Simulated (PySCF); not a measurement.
F, charge -1, singlet.

The PySCF input:
```python
from pyscf import gto, scf, cc

mol = gto.Mole()
mol.atom = '''
    F     0.00000000    0.00000000    0.00000000
'''
mol.basis = '6-31g*'
mol.charge = -1
mol.verbose = 4
mol.build()

mf = scf.RHF(mol)
mf.kernel()

mycc = cc.CCSD(mf)
mycc.diis_space = 10
mycc.kernel()
et = mycc.ccsd_t()
print('E(CCSD(T)) = %.10f' % (mycc.e_tot + et))
```

### Question
What is the computed T1 diagnostic (PySCF with CCSD(T)/6-31G*)?

### Answer
0.003

### Question
Give the SCF-reference HOMO-LUMO gap at the level CCSD(T)/6-31G*.

### Answer
56.34 eV

### Question
What is the computed total energy (CCSD(T)/6-31G*)?

### Answer
-99.5307 Eh
